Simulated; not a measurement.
Results of a calculation; reference values are marked as such.
Exchange energies: the exact (Fock) value of the Kohn-Sham orbitals and density-functional approximations, in hartree. Species: Cr+ [Ar] 3d5; Be+ [He] 2s1; Rf2+ [Rn] 5f14 7s2; Lu3+ [Xe] 4f14. Code: a radial shooting solver on a logarithmic mesh with Libxc functionals. Model: non-relativistic Kohn-Sham, exchange-only B88, spin-polarised, spherical densities, point nucleus. Every spin shell is full or empty, so the densities are truly spherical. Functionals are evaluated on that one density, not self-consistently.

| functional | Cr+ | Be+ | Rf2+ | Lu3+ |
|---|---|---|---|---|
| exact | -47.5035 | -2.49675 | -527.408 | -281.936 |
| LDA | -44.405 | -2.1619 | -509.76 | -271.15 |
| revPBE | -47.519 | -2.5006 | -526.17 | -281.83 |
| RPBE | -47.568 | -2.5081 | -526.31 | -281.94 |
| PW91 | -47.588 | -2.4748 | -527.73 | -282.68 |
| OPTX | -47.798 | -2.4955 | -539.14 | -287.48 |
| WC | -47.008 | -2.4154 | -524.62 | -280.68 |
| revTPSS | -47.294 | -2.5039 | -522.87 | -279.95 |
| SCAN | -47.703 | -2.4972 | -527.42 | -282.62 |

Timing: 4 timed runs behind this took 0.12 to 0.51 s of wall time each, on one thread (processor not recorded).
